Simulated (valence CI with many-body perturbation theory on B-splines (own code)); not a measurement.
Es⁷⁷⁺: magnetic and hyperfine properties of the levels

Computed by valence CI with perturbative core correlation (CI+MBPT): four valence electrons over a frozen Dirac-Fock core [Ar], a basis of 7 s, 7 p, 8 d, 6 f, 4 g, 1 h functions for each j, with the one-electron correlation potential Σ1 (screened to all orders), the two-electron term Σ2, the three-electron term Σ3, Breit, model QED; selected single and double excitations, second order for the rest, scaled by the run's own slope (own B-spline code, finite nucleus).

No measured spectrum was set against this ion. As an estimate, large intervals hold to a few tenths of a per cent, small ones and those within an open d or f shell to about a per cent. Excitations out of the core, of the other parity, are not computed and may begin above about 359 eV (a cautious bound); beyond it only levels of the ground parity were kept, without lifetimes. Only levels of the ground parity were solved; by the run's estimate the other parity begins above the list, which can be wrong where configurations are misplaced.

A/g_I is the dipole constant over the nuclear g factor μ/I (μ in nuclear magnetons, uniformly magnetised nucleus), B/Q the quadrupole constant per barn. Both hold the static response of the core; the bare values leave it out. Large factors of s and p1/2 electrons are usually good to 5 to 10 %; those of open d and f shells near neutrality can be off by tens of per cent, and small factors of p3/2, d and f electrons come from cancelling terms and can be off by a factor of two or in sign, in half-filled shells by more. B is blank for J = 1/2, where it vanishes, and for nearly pure S terms. Energies count from the lowest level. Levels with J = 0 are left out.

Levels are named by their leading jj configuration (3d3/2^4 stands for four electrons in 3d with j = 3/2), which in mixed levels can hold well under half, so a name can repeat and another be missing. Letters in brackets count levels of one name in rising energy.

| Level | E (Ry) | g | A/g_I (MHz) | A/g_I bare | B/Q (MHz/b) | B/Q bare |
| --- | --- | --- | --- | --- | --- | --- |
| (3d3/2^3 3d5/2) J=1 | 20.050 | 1.480 | -35500 | -30900 | 47300 | 47100 |
| (3d3/2^3 3d5/2) J=4 | 21.132 | 1.033 | 184000 | 185000 | 5640 | 4300 |
| (3d3/2^3 3d5/2) J=2 | 21.745 | 1.150 | 126000 | 128000 | 215000 | 216000 |
| (3d3/2^3 3d5/2) J=3 | 22.043 | 1.071 | 167000 | 169000 | 172000 | 172000 |
| (3d3/2^2 3d5/2^2) J=2 [a] | 40.905 | 1.342 | 22900 | 26300 | 87600 | 87800 |
| (3d3/2^2 3d5/2^2) J=4 [a] | 41.190 | 1.113 | 146000 | 148000 | -82500 | -83400 |
| (3d3/2^2 3d5/2^2) J=3 [a] | 41.494 | 1.186 | 107000 | 109000 | 36900 | 36900 |
| (3d3/2^2 3d5/2^2) J=5 | 41.646 | 1.069 | 164000 | 165000 | 146000 | 146000 |
| (3d3/2^2 3d5/2^2) J=6 | 41.837 | 1.047 | 176000 | 178000 | 190000 | 190000 |
| (3d3/2^2 3d5/2^2) J=1 | 42.534 | 0.999 | 206000 | 207000 | 39500 | 39300 |
| (3d3/2^2 3d5/2^2) J=3 [b] | 42.601 | 1.015 | 196000 | 197000 | 21500 | 21500 |
| (3d3/2^2 3d5/2^2) J=4 [b] | 42.669 | 1.017 | 189000 | 190000 | -34600 | -34100 |
| (3d3/2^2 3d5/2^2) J=2 [b] | 42.976 | 1.049 | 175000 | 176000 | 103000 | 103000 |
| (3d3/2^2 3d5/2^2) J=2 [c] | 44.396 | 0.929 | 238000 | 239000 | -24600 | -24900 |
| (3d3/2^2 3d5/2^2) J=4 [c] | 44.917 | 1.153 | 125000 | 127000 | 282000 | 282000 |
| (3d3/2^2 3d5/2^2) J=2 [d] | 46.524 | 1.066 | 171000 | 173000 | -148000 | -148000 |

The run behind this took 20 s (wall time) on one thread of Intel Xeon at 2.3 GHz. The host was shared, so the time is rough.
